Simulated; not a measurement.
`C[O][In]([CH3])[F]`, relaxed with RKS PBE0-D4/def2-TZVP in the Gaussian-basis code of the program from a GFN2-xTB geometry. The force threshold is 0.005 eV/Å; the program also tests the step.

Charge 0, multiplicity 1. In: def2 effective core potential.

Start:

```xyz
11

C     1.473    1.677    1.006
O     1.072    0.347    0.788
In   -0.502   -0.147   -0.342
C    -1.280   -2.168   -0.877
F    -1.347    1.561   -0.932
H     0.735    2.406    0.644
H     2.424    1.863    0.495
H     1.606    1.826    2.083
H    -0.474   -2.714   -1.353
H    -2.111   -2.002   -1.552
H    -1.596   -2.649    0.041
```

```csv
step,energy (eV),largest force (eV/Å),largest move (Å)
1,-12106.1104,1.267,0.000
2,-12106.1943,0.455,0.102
3,-12106.2098,0.050,0.062
4,-12106.2105,0.026,0.016
5,-12106.2107,0.012,0.008
6 (rejected),-12106.2105,0.064,0.016
7,-12106.2108,0.007,0.008
8,-12106.2110,0.016,0.018
9,-12106.2110,0.023,0.017
10,-12106.2111,0.014,0.005
11,-12106.2111,0.007,0.011
12,-12106.2112,0.011,0.020
13,-12106.2112,0.011,0.011
14,-12106.2112,0.007,0.009
15,-12106.2112,0.001,0.004
```

End:

```xyz
11

C     1.454    1.661    0.977
O     1.118    0.315    0.732
In   -0.465   -0.209   -0.308
C    -1.261   -2.091   -0.861
F    -1.343    1.464   -0.846
H     0.750    2.373    0.533
H     2.451    1.873    0.573
H     1.484    1.843    2.058
H    -0.494   -2.676   -1.367
H    -2.109   -1.931   -1.525
H    -1.584   -2.622    0.034
```

Hardware: 4 threads of an Arm Neoverse V2 on a shared host. Wall time 54 s, peak host memory 0.58 GiB.
